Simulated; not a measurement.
# Molecular dynamics of C$_{2}$H$_{5}$BOS

input.yaml

```yaml
crystal:
  periodic: [false, false, false]
  atoms:
    - { symbol: C, position_ang: [-0.349699, -0.066022, -1.407342] }
    - { symbol: C, position_ang: [-0.616497, -0.968503, -0.428862] }
    - { symbol: S, position_ang: [0.461111, -1.386077, 0.932091] }
    - { symbol: B, position_ang: [0.859142, 0.28449, 1.50725] }
    - { symbol: O, position_ang: [0.416915, 1.450032, 0.957117] }
    - { symbol: H, position_ang: [-1.093831, 0.158204, -2.188717] }
    - { symbol: H, position_ang: [0.644699, 0.391665, -1.543088] }
    - { symbol: H, position_ang: [-1.601605, -1.474859, -0.423278] }
    - { symbol: H, position_ang: [1.52941, 0.352232, 2.472563] }
    - { symbol: H, position_ang: [-0.166544, 1.207738, 0.125266] }
basis:
  gaussian: { orbitals: STO-3G }
hamiltonian:
  xc: pbe
  dispersion: d4
md:
  timestep: 0.5
  n_steps: 261
  ensemble: nvt_langevin
  temperature: 300.0
  initial_velocities: maxwell_boltzmann
  seed: 446296
  friction: 0.005
scf:
  lower_state_search: "off"
```

Command:

```bash
$ dft run input.yaml --threads 1 --pin off --max-ram 2048MiB --backend cpu --events-out ev --progress --plain --runs-dir out
```

It starts from a relaxed structure.

Output, in part (step lines, the closing report, with atoms numbered from 0):

```
md step     0: t =     0.00 fs  T =   270.0 K  F+E_penalty+E_count = -15522.06586813 eV  E_kin = 0.349002 eV  (14 SCF iters)
[... lines left out ...]
Total energy: -15521.91236765 eV, -570.4197583812 hartree
Atom 0 at    -0.515747    -0.297196    -1.461190 Å, force     0.581707     0.174828     0.890674 eV/Å
Atom 1 at    -0.893011    -0.917711    -0.317991 Å, force     1.025046    -0.271019    -0.428196 eV/Å
Atom 2 at     0.175629    -1.315411     1.056214 Å, force     0.184014     0.509431     0.331540 eV/Å
Atom 3 at     0.834793     0.333323     1.472237 Å, force     0.162633     0.208764    -0.058198 eV/Å
Atom 4 at     0.473758     1.541628     0.890206 Å, force    -0.637837    -1.102428    -0.300898 eV/Å
Atom 5 at    -1.242902    -0.117321    -2.231609 Å, force    -0.720261     0.075219    -0.983834 eV/Å
Atom 6 at     0.508267     0.055244    -1.668543 Å, force    -0.029704     0.141248     0.188549 eV/Å
Atom 7 at    -1.859578    -1.418329    -0.318481 Å, force    -0.860991    -0.009491     0.309992 eV/Å
Atom 8 at     1.655960     0.364808     2.347159 Å, force    -0.486077     0.026290    -0.465232 eV/Å
Atom 9 at    -0.279388     1.307517     0.176078 Å, force     0.781471     0.247158     0.515603 eV/Å
Dipole moment:    -0.295562    -0.033819    -0.302208 e Å
```

The steps, from the saved trajectory:

```tsv
time (fs)	T (K)	potential energy less start (eV)
0	270	0.000
4	178	0.185
8	48	0.331
12	123	0.228
16	183	0.138
20	196	0.124
24	135	0.202
28	108	0.225
32	162	0.135
36	168	0.139
40	154	0.160
44	127	0.171
48	120	0.189
52	118	0.186
56	154	0.135
60	141	0.130
64	123	0.175
68	109	0.186
72	145	0.142
76	157	0.126
80	157	0.138
84	149	0.165
88	137	0.182
92	171	0.130
96	179	0.127
100	153	0.185
104	186	0.132
108	200	0.134
112	157	0.213
116	126	0.218
120	205	0.124
124	183	0.168
128	212	0.146
```

All steps were run. The mean temperature of the second half is 46 % below the set value. A run of 0.13 ps of so small a system gives no equilibrium averages. Limits of this set-up: minimal basis.

The same pairs are bonded in the first frame and the last. Pairs count as bonded within 1.25 times the sum of covalent radii (0.12 Å more for H–H).

Last frame:

```xyz
10
Properties=species:S:1:pos:R:3
C -0.516 -0.297 -1.461
C -0.893 -0.918 -0.318
S 0.176 -1.315 1.056
B 0.835 0.333 1.472
O 0.474 1.542 0.890
H -1.243 -0.117 -2.232
H 0.508 0.055 -1.669
H -1.860 -1.418 -0.319
H 1.656 0.365 2.347
H -0.279 1.308 0.176
```

The run took 5.3 min on 1 thread of Arm Neoverse V2, on a shared host, peak memory 0.081 GiB.
